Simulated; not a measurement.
All-electron atom: Hs4+ in [Rn] 5f14 6d4. All-electron calculation, scalar-relativistic Kohn-Sham, SOGGA, spin-unpolarised, spherical densities, finite nucleus; Fermi nuclear charge, rms radius 5.97 fm (estimated from 0.836 A^(1/3) + 0.57 fm). Program: a radial shooting solver on a logarithmic mesh with Libxc functionals.

Local quantities along the radius. ELF = 1/(1 + alpha^2) is the electron localisation function; alpha = (tau - tau_W)/tau_unif compares the Pauli kinetic energy density with that of the uniform gas; r v_xc is r times the local exchange-correlation potential (hartree bohr); s = |grad rho|/(2 (3 pi^2)^(1/3) rho^(4/3)) is the reduced gradient; -r V(r) is the screened charge that the Kohn-Sham potential presents (atomic units). tau is taken from the large components.

| r (bohr) | ELF | alpha | r v_xc | s | -r V(r) |
|---|---|---|---|---|---|
| 0.001322 | 0.999 | 0.02330 | -0.2172 | 0.8625 | 106.9 |
| 0.001777 | 0.999 | 0.03127 | -0.2550 | 0.7887 | 106.5 |
| 0.00239 | 0.998 | 0.04458 | -0.2982 | 0.7426 | 106.0 |
| 0.003239 | 0.995 | 0.06957 | -0.3466 | 0.7227 | 105.2 |
| 0.004354 | 0.986 | 0.1183 | -0.3941 | 0.7291 | 104.3 |
| 0.005854 | 0.952 | 0.2247 | -0.4372 | 0.7567 | 103.2 |
| 0.007934 | 0.813 | 0.4792 | -0.4718 | 0.7850 | 101.6 |
| 0.01067 | 0.512 | 0.9769 | -0.4961 | 0.7402 | 99.73 |
| 0.01434 | 0.335 | 1.407 | -0.5299 | 0.5338 | 97.32 |
| 0.01944 | 0.461 | 1.080 | -0.6272 | 0.3137 | 94.26 |
| 0.02613 | 0.700 | 0.6552 | -0.7629 | 0.3028 | 90.58 |
| 0.03513 | 0.737 | 0.5975 | -0.8610 | 0.4118 | 86.09 |
| 0.04761 | 0.485 | 1.030 | -0.8866 | 0.4732 | 80.58 |
| 0.06402 | 0.367 | 1.314 | -0.9428 | 0.2680 | 74.30 |
| 0.08607 | 0.638 | 0.7527 | -1.150 | 0.2189 | 67.20 |
| 0.1166 | 0.626 | 0.7735 | -1.235 | 0.3941 | 59.11 |
| 0.1568 | 0.333 | 1.416 | -1.192 | 0.3061 | 50.67 |
| 0.2108 | 0.614 | 0.7924 | -1.432 | 0.1813 | 42.11 |
| 0.2858 | 0.647 | 0.7381 | -1.482 | 0.4354 | 33.63 |
| 0.3842 | 0.291 | 1.563 | -1.262 | 0.4187 | 26.09 |
| 0.5165 | 0.597 | 0.8221 | -1.449 | 0.2249 | 19.45 |
| 0.7 | 0.576 | 0.8584 | -1.476 | 0.4194 | 13.65 |
| 0.9412 | 0.455 | 1.095 | -1.345 | 0.4930 | 9.578 |
| 1.265 | 0.532 | 0.9376 | -1.246 | 0.5979 | 7.032 |
| 1.715 | 0.422 | 1.171 | -1.041 | 0.9408 | 5.582 |
| 2.306 | 0.156 | 2.328 | -0.7330 | 1.644 | 4.846 |
| 3.1 | 0.025 | 6.203 | -0.4850 | 3.520 | 4.498 |
| 4.201 | 0.001 | 29.79 | -0.2815 | 11.10 | 4.282 |
| 5.648 | 0.000 | 343.4 | -0.08432 | 53.26 | 4.084 |

On this mesh the ELF has minima near r = 0.014, 0.055, 0.16, 0.38, 0.94 bohr, which separate the shells, and maxima near 0.030 (0.75), 0.10 (0.70), 0.25 (0.71), 0.60 (0.65), 1.3 (0.53).

The calculation behind this took 0.25 s (wall time) on one thread of Arm Neoverse N1. The host was shared with other jobs.
